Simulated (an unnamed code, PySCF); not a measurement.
Here is a job for PySCF.
```python
from pyscf import gto, scf, cc

mol = gto.Mole()
mol.atom = '''
    C     1.031225    0.269436   -0.156661
    N     0.076899    1.172876    0.123945
    C    -0.989839    0.361787    0.223366
    N    -0.727268   -0.917184    0.024933
    N     0.603013   -0.977970   -0.225205
    H     2.067094    0.541750   -0.313832
    H    -1.983918    0.726857    0.447893
'''
mol.basis = 'sto-3g'
mol.charge = -1
mol.spin = 0
mol.verbose = 3
mol.build()

mf = scf.RHF(mol)
mf.kernel()

mycc = cc.CCSD(mf, frozen=5)
mycc.kernel()
et = mycc.ccsd_t()
print('E(CCSD(T)) = %.10f' % (mycc.e_tot + et))
```

Give the equivalent unnamed-code input.

This is not unique; one that fits is 
Unnamed-code input:
```yaml
crystal:
  periodic: [false, false, false]
  atoms:
    - {symbol: C, position_ang: [1.03122527, 0.26943619, -0.15666116]}
    - {symbol: N, position_ang: [0.07689921, 1.17287628, 0.12394473]}
    - {symbol: C, position_ang: [-0.98983936, 0.36178684, 0.22336621]}
    - {symbol: N, position_ang: [-0.72726811, -0.91718413, 0.02493251]}
    - {symbol: N, position_ang: [0.60301301, -0.97797007, -0.22520459]}
    - {symbol: H, position_ang: [2.06709405, 0.54175000, -0.31383194]}
    - {symbol: H, position_ang: [-1.98391828, 0.72685719, 0.44789311]}
basis:
  gaussian:
    orbitals: STO-3G
total_charge: -1
magnetization: {spin_polarized: false}
correlation: {method: ccsd_t, electrons: outside_noble_gas}
accuracy: high
```

Both were run: PySCF gave -237.383037 Eh and the unnamed code -237.383038 Eh, 0.000 mEh apart.
